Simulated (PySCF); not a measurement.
Al(H)2(F)(AsH3) (AlAsFH5), SMILES [AsH3].[F][AlH2] (of its parts, which are bonded in the computed structure), neutral, multiplicity 1.

The structure is a stationary point at B3LYP-D3(BJ)/def2-SVP.

Method: TDA-M06-2X/def2-SVPD (PySCF 2.14.0).

Vertical excitations. Isolated molecule, no solvent. State labels are in the subgroup Cs.

Problem. Give excitation energies, oscillator strengths and character. (Estimate from the structure and the level; the computed values follow.)

Solution. 
| state | symmetry | energy (eV) | λ (nm) | f | main pairs |
|---|---|---|---|---|---|
| S1 | A" | 6.49 | 191 | 0.002 | HOMO→LUMO 81 % |
| S2 | A' | 7.08 | 175 | 0.064 | HOMO−1→LUMO 79 % |
| S3 | A" | 7.14 | 174 | 0.004 | HOMO−1→LUMO+2 33 %, HOMO→LUMO+1 32 %, HOMO→LUMO+3 19 %, HOMO→LUMO+4 9 % |
| S4 | A' | 7.34 | 169 | 0.020 | HOMO→LUMO+2 78 %, HOMO−1→LUMO+1 14 % |
| S5 | A" | 7.40 | 168 | 0.023 | HOMO−1→LUMO+2 55 %, HOMO→LUMO+3 18 %, HOMO→LUMO+1 17 % |
| S6 | A' | 7.55 | 164 | 0.394 | HOMO−1→LUMO+1 60 %, HOMO→LUMO+2 15 %, HOMO−1→LUMO 15 % |
| S7 | A" | 7.57 | 164 | 0.094 | HOMO→LUMO+3 52 %, HOMO→LUMO+1 33 %, HOMO→LUMO 9 % |
| S8 | A" | 8.13 | 152 | 0.013 | HOMO→LUMO+4 80 % |
| S9 | A' | 8.19 | 151 | 0.429 | HOMO−1→LUMO+3 72 % |
| S10 | A' | 8.51 | 146 | 0.136 | HOMO−1→LUMO+4 81 % |
| T1 | A" | 6.12 | 203 | 0 | HOMO→LUMO 60 %, HOMO−1→LUMO+2 20 % |
| T2 | A' | 6.17 | 201 | 0 | HOMO−1→LUMO 60 %, HOMO−1→LUMO+1 20 % |
| T3 | A" | 6.32 | 196 | 0 | HOMO−1→LUMO+2 68 %, HOMO→LUMO 15 % |
| T4 | A' | 6.82 | 182 | 0 | HOMO→LUMO+2 56 %, HOMO−1→LUMO+1 17 % |
Triplets are in the Tamm–Dancoff approximation.
